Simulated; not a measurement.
All-electron atom: neutral thorium in [Rn] 5f1 6d2 7s1 (not the ground configuration). Method: scalar-relativistic Kohn-Sham, PBE, spin-unpolarised, spherical densities, finite nucleus; Fermi nuclear charge, rms radius 5.7848 fm; computed with a radial shooting solver on a logarithmic mesh with Libxc functionals.

Radial electron density D(r) = 4 pi r^2 rho(r):

```
   r/bohr * D(r) (the largest magnitude, 176, reaches the edge; | marks zero)
0.0009044 |    *
 0.001246 |       *
 0.001729 |           *
 0.002381 |                 *
 0.003279 |                       *
 0.004516 |                               *
 0.006219 |                                     *
 0.008633 |                                       *
  0.01189 |                                      *
  0.01637 |                                   *
  0.02255 |                                     *
  0.03105 |                                              *
   0.0431 |                                                      *
  0.05936 |                                                *
  0.08174 |                                           *
   0.1126 |                                                   *
    0.155 |                                            *
   0.2152 |                               *
   0.2963 |                                    *
   0.4081 |                         *
    0.562 |            *
    0.774 |         *
    1.066 |     *
     1.48 |  *
    2.038 | *
    2.806 |*
    3.864 *
    5.322 *
    7.387 *
    10.17 *
    14.01 *
```

D(r) has 4 maxima, at r = 0.00898, 0.0438, 0.122, 0.304 bohr, and minima at 0.0179, 0.0773, 0.217 bohr, inside which lie 1.85, 10.88, 30.18 electrons.

Run time: the run behind this took 0.27 s on one thread (processor not recorded).
